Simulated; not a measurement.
Values are calculated unless marked as measured or tabulated.
Species: Cs5+. Configuration: [Kr] 4d(3/2: 4, 5/2: 5) 5s2 5p(1/2: 2, 3/2: 1) (not the ground configuration). Code: a radial shooting solver on a logarithmic mesh with Libxc functionals. Model: Dirac Kohn-Sham, BLYP, spin-unpolarised, spherical densities, finite nucleus; Fermi nuclear charge, rms radius 4.8041 fm.

Radial electron density D(r) = 4 pi r^2 rho(r):

r (bohr),D(r) (e/bohr)
0.002097,7.825
0.002775,12.13
0.003642,18.14
0.004819,26.62
0.006326,37.14
0.00837,49.62
0.01107,61.83
0.01454,70.45
0.01923,72.92
0.02545,68.80
0.0334,63.94
0.0442,67.25
0.05848,81.50
0.07676,92.96
0.1016,85.88
0.1333,69.69
0.1764,70.44
0.2334,79.26
0.3063,61.17
0.4053,31.83
0.5363,28.07
0.7039,29.60
0.9314,17.89
1.232,8.357
1.617,5.032
2.14,2.221
2.809,0.4690
3.717,0.03425
4.918,0.0006426

D(r) has 4 maxima, at r = 0.0183, 0.0805, 0.230, 0.639 bohr, and minima at 0.0356, 0.152, 0.479 bohr, inside which lie 2.02, 11.19, 29.02 electrons.

Time and hardware: the calculation behind this took 0.13 s (wall time) on one thread (processor not recorded).
